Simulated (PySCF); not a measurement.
PySCF input for Ga(Cl)(OH)2(SH2) (ClGaH4O2S), SMILES S.[OH][Ga]([OH])[Cl] (of its parts, which are bonded in the computed structure), neutral, multiplicity 1, B3LYP/def2-TZVP. The structure is a stationary point at B3LYP-D3(BJ)/def2-SVP. The structure was generated by enumeration; whether it is a known compound was not checked. One conformer was computed; it need not be the lowest.

```python
import numpy as np
from pyscf import gto, scf, dft, lo
from pyscf.data import radii
from pyscf.prop.polarizability import rks as pol

mol = gto.M(
    atom='''
    Ga    0.38904536   -0.23084663    0.00000000
    Cl   -1.01330314   -1.89499079   -0.00000001
    O     1.21642231    0.21260838    1.53515628
    H     1.07845163   -0.43372430    2.23919742
    O     1.21642234    0.21260838   -1.53515626
    H     1.07845168   -0.43372429   -2.23919739
    S    -1.00664264    2.00063531   -0.00000001
    H    -0.17381552    2.41331928   -0.98604191
    H    -0.17381554    2.41331927    0.98604192
    ''',
    basis='def2-TZVP',
    charge=0,
    spin=0,
    symmetry=True,
    max_memory=1600,
    verbose=4,
)
mf = dft.RKS(mol, xc='b3lyp').density_fit(auxbasis='def2-universal-jkfit')
mf.grids.level = 3
mf.conv_tol = 1e-10
mf.max_cycle = 100
mf.kernel()
mf.analyze()

# [left out here: the lines that compute and print the populations, bond orders and multipoles]
```

It prints:

```
[...]
MO #146 (A' #90), energy= 2.2683403303505 occ= 0
MO #147 (A' #91), energy= 2.30035955796162 occ= 0
MO #148 (A" #57), energy= 2.32124885304612 occ= 0
MO #149 (A' #92), energy= 2.34946066144734 occ= 0
MO #150 (A" #58), energy= 2.39864744885613 occ= 0
MO #151 (A" #59), energy= 2.42459047370759 occ= 0
MO #152 (A' #93), energy= 2.43132668739908 occ= 0
MO #153 (A' #94), energy= 2.44048192416792 occ= 0
MO #154 (A" #60), energy= 2.57112739861527 occ= 0
MO #155 (A' #95), energy= 2.57387741711909 occ= 0
MO #156 (A" #61), energy= 2.61456654614292 occ= 0
MO #157 (A' #96), energy= 2.65129289117462 occ= 0
MO #158 (A' #97), energy= 2.68491899912339 occ= 0
MO #159 (A' #98), energy= 2.74151473439069 occ= 0
MO #160 (A" #62), energy= 2.75145300984355 occ= 0
MO #161 (A' #99), energy= 2.75773642321984 occ= 0
MO #162 (A" #63), energy= 2.80073145247536 occ= 0
MO #163 (A' #100), energy= 2.81241147224491 occ= 0
MO #164 (A' #101), energy= 2.91128911081843 occ= 0
MO #165 (A" #64), energy= 2.97780620218148 occ= 0
MO #166 (A" #65), energy= 3.02673778968803 occ= 0
MO #167 (A' #102), energy= 3.26303991965354 occ= 0
MO #168 (A" #66), energy= 3.33000596457492 occ= 0
MO #169 (A' #103), energy= 3.66038311081675 occ= 0
MO #170 (A" #67), energy= 3.75799523094743 occ= 0
MO #171 (A' #104), energy= 3.78181139236801 occ= 0
MO #172 (A" #68), energy= 4.17350809865795 occ= 0
MO #173 (A' #105), energy= 4.19912922239289 occ= 0
MO #174 (A' #106), energy= 5.12702405872417 occ= 0
MO #175 (A" #69), energy= 5.14465650318866 occ= 0
MO #176 (A' #107), energy= 5.14958073983882 occ= 0
MO #177 (A" #70), energy= 5.15422625005255 occ= 0
MO #178 (A' #108), energy= 5.18231688488004 occ= 0
MO #179 (A' #109), energy= 5.20788155577731 occ= 0
MO #180 (A" #71), energy= 5.23402333841896 occ= 0
MO #181 (A" #72), energy= 5.27653238328386 occ= 0
MO #182 (A" #73), energy= 5.4005452033803 occ= 0
MO #183 (A' #110), energy= 5.41251615894007 occ= 0
MO #184 (A' #111), energy= 5.4601345578884 occ= 0
MO #185 (A' #112), energy= 5.49450880872112 occ= 0
MO #186 (A" #74), energy= 5.5133632150221 occ= 0
MO #187 (A" #75), energy= 6.17803602619999 occ= 0
MO #188 (A' #113), energy= 6.1961281275228 occ= 0
MO #189 (A" #76), energy= 6.35507960028885 occ= 0
MO #190 (A' #114), energy= 6.36558219133601 occ= 0
MO #191 (A' #115), energy= 6.51357563337719 occ= 0
MO #192 (A" #77), energy= 6.54691923453444 occ= 0
MO #193 (A' #116), energy= 6.55300341238254 occ= 0
MO #194 (A" #78), energy= 6.57701427544626 occ= 0
MO #195 (A' #117), energy= 6.81799424493329 occ= 0
MO #196 (A" #79), energy= 6.82505163026448 occ= 0
MO #197 (A' #118), energy= 7.00499625212257 occ= 0
MO #198 (A" #80), energy= 7.01249797137541 occ= 0
MO #199 (A' #119), energy= 8.81887966231784 occ= 0
MO #200 (A" #81), energy= 8.85021887173578 occ= 0
MO #201 (A' #120), energy= 8.91913350571295 occ= 0
MO #202 (A' #121), energy= 10.731253341054 occ= 0
MO #203 (A" #82), energy= 10.7408639948802 occ= 0
MO #204 (A' #122), energy= 11.0250033232288 occ= 0
MO #205 (A' #123), energy= 18.84901582288 occ= 0
MO #206 (A' #124), energy= 24.9050200528316 occ= 0
MO #207 (A" #83), energy= 43.4266838401165 occ= 0
MO #208 (A' #125), energy= 43.5000798446746 occ= 0
 ** Mulliken pop on meta-lowdin orthogonal AOs  **
 ** Mulliken pop  **
pop of  0 Ga 1s           1.99997
pop of  0 Ga 2s           1.99960
pop of  0 Ga 3s           1.99579
pop of  0 Ga 4s           0.78341
pop of  0 Ga 5s           0.00833
pop of  0 Ga 6s           0.00086
pop of  0 Ga 2px          1.99996
pop of  0 Ga 2py          1.99996
pop of  0 Ga 2pz          1.99996
pop of  0 Ga 3px          1.99982
pop of  0 Ga 3py          1.99981
pop of  0 Ga 3pz          1.99983
pop of  0 Ga 4px          0.43051
pop of  0 Ga 4py          0.42566
pop of  0 Ga 4pz          0.41956
pop of  0 Ga 5px          0.01081
pop of  0 Ga 5py          0.00988
pop of  0 Ga 5pz          0.00962
pop of  0 Ga 6px          0.00026
pop of  0 Ga 6py          0.00025
pop of  0 Ga 6pz          0.00021
pop of  0 Ga 3dxy         1.99825
pop of  0 Ga 3dyz         1.99887
pop of  0 Ga 3dz^2        1.99779
pop of  0 Ga 3dxz         1.99821
pop of  0 Ga 3dx2-y2      1.99894
pop of  0 Ga 4dxy         0.00275
pop of  0 Ga 4dyz         0.00454
pop of  0 Ga 4dz^2        0.00411
pop of  0 Ga 4dxz         0.00464
pop of  0 Ga 4dx2-y2      0.00288
pop of  0 Ga 5dxy         0.00106
pop of  0 Ga 5dyz         0.00381
pop of  0 Ga 5dz^2        0.00179
pop of  0 Ga 5dxz         0.00253
pop of  0 Ga 5dx2-y2      0.00222
pop of  0 Ga 6dxy         0.00070
pop of  0 Ga 6dyz         0.00060
pop of  0 Ga 6dz^2        0.00052
pop of  0 Ga 6dxz         0.00038
pop of  0 Ga 6dx2-y2      0.00034
pop of  0 Ga 4f-3         0.00059
pop of  0 Ga 4f-2         0.00080
pop of  0 Ga 4f-1         0.00087
pop of  0 Ga 4f+0         0.00140
pop of  0 Ga 4f+1         0.00155
pop of  0 Ga 4f+2         0.00036
pop of  0 Ga 4f+3         0.00083
pop of  1 Cl 1s           1.99999
pop of  1 Cl 2s           1.99969
pop of  1 Cl 3s           1.85551
pop of  1 Cl 4s           0.00136
pop of  1 Cl 5s           0.00018
pop of  1 Cl 2px          1.99991
pop of  1 Cl 2py          1.99991
pop of  1 Cl 2pz          1.99992
pop of  1 Cl 3px          1.79442
pop of  1 Cl 3py          1.74122
pop of  1 Cl 3pz          1.93181
pop of  1 Cl 4px          0.00081
pop of  1 Cl 4py          0.00097
pop of  1 Cl 4pz          0.00102
pop of  1 Cl 5px          0.00019
pop of  1 Cl 5py          0.00020
pop of  1 Cl 5pz          0.00008
pop of  1 Cl 6px          0.00008
pop of  1 Cl 6py          0.00007
pop of  1 Cl 6pz          0.00013
pop of  1 Cl 3dxy         0.00550
pop of  1 Cl 3dyz         0.00127
pop of  1 Cl 3dz^2        0.00199
pop of  1 Cl 3dxz         0.00095
pop of  1 Cl 3dx2-y2      0.00238
pop of  1 Cl 4dxy         0.00030
pop of  1 Cl 4dyz         0.00010
pop of  1 Cl 4dz^2        0.00013
pop of  1 Cl 4dxz         0.00008
pop of  1 Cl 4dx2-y2      0.00017
pop of  1 Cl 4f-3         0.00019
pop of  1 Cl 4f-2         0.00009
pop of  1 Cl 4f-1         0.00012
pop of  1 Cl 4f+0         0.00006
pop of  1 Cl 4f+1         0.00009
pop of  1 Cl 4f+2         0.00001
pop of  1 Cl 4f+3         0.00027
pop of  2 O 1s            1.99995
pop of  2 O 2s            1.66643
pop of  2 O 3s            0.00300
pop of  2 O 4s            0.00069
pop of  2 O 5s            0.00006
pop of  2 O 2px           1.84125
pop of  2 O 2py           1.70283
pop of  2 O 2pz           1.50043
pop of  2 O 3px           0.00535
pop of  2 O 3py           0.00430
pop of  2 O 3pz           0.00410
pop of  2 O 4px           0.00021
pop of  2 O 4py           0.00030
pop of  2 O 4pz           0.00029
pop of  2 O 3dxy          0.00205
pop of  2 O 3dyz          0.00281
pop of  2 O 3dz^2         0.00061
pop of  2 O 3dxz          0.00114
pop of  2 O 3dx2-y2       0.00214
pop of  2 O 4dxy          0.00020
pop of  2 O 4dyz          0.00010
pop of  2 O 4dz^2         0.00010
pop of  2 O 4dxz          0.00015
pop of  2 O 4dx2-y2       0.00014
pop of  2 O 4f-3          0.00003
pop of  2 O 4f-2          0.00005
pop of  2 O 4f-1          0.00028
pop of  2 O 4f+0          0.00009
pop of  2 O 4f+1          0.00011
pop of  2 O 4f+2          0.00020
pop of  2 O 4f+3          0.00004
pop of  3 H 1s            0.64488
pop of  3 H 2s            0.00659
pop of  3 H 3s            0.00552
pop of  3 H 2px           0.00179
pop of  3 H 2py           0.00138
pop of  3 H 2pz           0.00088
pop of  4 O 1s            1.99995
pop of  4 O 2s            1.66643
pop of  4 O 3s            0.00300
pop of  4 O 4s            0.00069
pop of  4 O 5s            0.00006
pop of  4 O 2px           1.84125
pop of  4 O 2py           1.70283
pop of  4 O 2pz           1.50043
pop of  4 O 3px           0.00535
pop of  4 O 3py           0.00430
pop of  4 O 3pz           0.00410
pop of  4 O 4px           0.00021
pop of  4 O 4py           0.00030
pop of  4 O 4pz           0.00029
pop of  4 O 3dxy          0.00205
pop of  4 O 3dyz          0.00281
pop of  4 O 3dz^2         0.00061
pop of  4 O 3dxz          0.00114
pop of  4 O 3dx2-y2       0.00214
pop of  4 O 4dxy          0.00020
pop of  4 O 4dyz          0.00010
pop of  4 O 4dz^2         0.00010
pop of  4 O 4dxz          0.00015
pop of  4 O 4dx2-y2       0.00014
pop of  4 O 4f-3          0.00003
pop of  4 O 4f-2          0.00005
pop of  4 O 4f-1          0.00028
pop of  4 O 4f+0          0.00009
pop of  4 O 4f+1          0.00011
pop of  4 O 4f+2          0.00020
pop of  4 O 4f+3          0.00004
pop of  5 H 1s            0.64488
pop of  5 H 2s            0.00659
pop of  5 H 3s            0.00552
pop of  5 H 2px           0.00179
pop of  5 H 2py           0.00138
pop of  5 H 2pz           0.00088
pop of  6 S 1s            1.99999
pop of  6 S 2s            1.99968
pop of  6 S 3s            1.68447
pop of  6 S 4s            0.00178
pop of  6 S 5s            0.00018
pop of  6 S 2px           1.99988
pop of  6 S 2py           1.99989
pop of  6 S 2pz           1.99984
pop of  6 S 3px           1.54955
pop of  6 S 3py           1.64727
pop of  6 S 3pz           1.07704
pop of  6 S 4px           0.00210
pop of  6 S 4py           0.00415
pop of  6 S 4pz           0.01304
pop of  6 S 5px           0.00024
pop of  6 S 5py           0.00019
pop of  6 S 5pz           0.00064
pop of  6 S 6px           0.00012
pop of  6 S 6py           0.00018
pop of  6 S 6pz           0.00025
pop of  6 S 3dxy          0.00700
pop of  6 S 3dyz          0.00304
pop of  6 S 3dz^2         0.00122
pop of  6 S 3dxz          0.01369
pop of  6 S 3dx2-y2       0.00441
pop of  6 S 4dxy          0.00028
pop of  6 S 4dyz          0.00054
pop of  6 S 4dz^2         0.00026
pop of  6 S 4dxz          0.00081
pop of  6 S 4dx2-y2       0.00010
pop of  6 S 4f-3          0.00020
pop of  6 S 4f-2          0.00012
pop of  6 S 4f-1          0.00027
pop of  6 S 4f+0          0.00002
pop of  6 S 4f+1          0.00063
pop of  6 S 4f+2          0.00004
pop of  6 S 4f+3          0.00003
pop of  7 H 1s            0.84353
pop of  7 H 2s            0.00874
pop of  7 H 3s            0.00187
pop of  7 H 2px           0.00217
pop of  7 H 2py           0.00089
pop of  7 H 2pz           0.00248
pop of  8 H 1s            0.84353
pop of  8 H 2s            0.00874
pop of  8 H 3s            0.00187
pop of  8 H 2px           0.00217
pop of  8 H 2py           0.00089
pop of  8 H 2pz           0.00248
 [note: PySCF takes these on meta-Lowdin orbitals]
 ** Mulliken atomic charges  **
charge of    0Ga =      0.87461
charge of    1Cl =     -0.34119
charge of    2O =     -0.73941
charge of    3H =      0.33896
charge of    4O =     -0.73941
charge of    5H =      0.33896
charge of    6S =     -0.01315
charge of    7H =      0.14031
charge of    8H =      0.14031
Dipole moment(X, Y, Z, Debye): -0.92031,  2.06825,  0.00000
Mulliken charges [ 0.6487 -0.318  -0.5767  0.3098 -0.5767  0.3098 -0.2065  0.2047  0.2047] spin [0. 0. 0. 0. 0. 0. 0. 0. 0.]
lowdin charges [-0.4512  0.1236 -0.2301  0.1682 -0.2301  0.1682  0.2917  0.0798  0.0798] spin [0. 0. 0. 0. 0. 0. 0. 0. 0.]
meta_lowdin charges [ 0.8746 -0.3412 -0.7394  0.339  -0.7394  0.339  -0.0131  0.1403  0.1403] spin [0. 0. 0. 0. 0. 0. 0. 0. 0.]
IAO charges [ 0.95   -0.3569 -0.786   0.3567 -0.786   0.3567 -0.0086  0.1371  0.1371] spin [0. 0. 0. 0. 0. 0. 0. 0. 0.]
bond order Ga1-Cl2: Mayer 1.041, Wiberg (Lowdin) 1.739
bond order Ga1-O3: Mayer 1.061, Wiberg (Lowdin) 1.481
bond order O3-H4: Mayer 0.891, Wiberg (Lowdin) 1.044
bond order Ga1-O5: Mayer 1.061, Wiberg (Lowdin) 1.481
bond order O5-H6: Mayer 0.891, Wiberg (Lowdin) 1.044
bond order Ga1-S7: Mayer 0.351, Wiberg (Lowdin) 0.713
bond order S7-H8: Mayer 0.946, Wiberg (Lowdin) 1.021
bond order S7-H9: Mayer 0.946, Wiberg (Lowdin) 1.021
dipole / D [-0.9203  2.0682  0.    ] traceless quadrupole (Buckingham) / D A [[-10.1312  -7.643    0.    ]
 [ -7.643    3.6693  -0.    ]
 [  0.      -0.       6.4619]]
ESP charges [ 0.7771 -0.337  -0.6904  0.3561 -0.6904  0.3561 -0.1785  0.2036  0.2036]
Isotropic polarizability 66.668738716
Polarizability anisotropy 14.2060311975
 [note: in bohr^3; PySCF takes this from the diagonal elements only. The xy element is 2.05 bohr^3 here, so the full anisotropy is somewhat larger]
```

The calculation finished and met its thresholds.
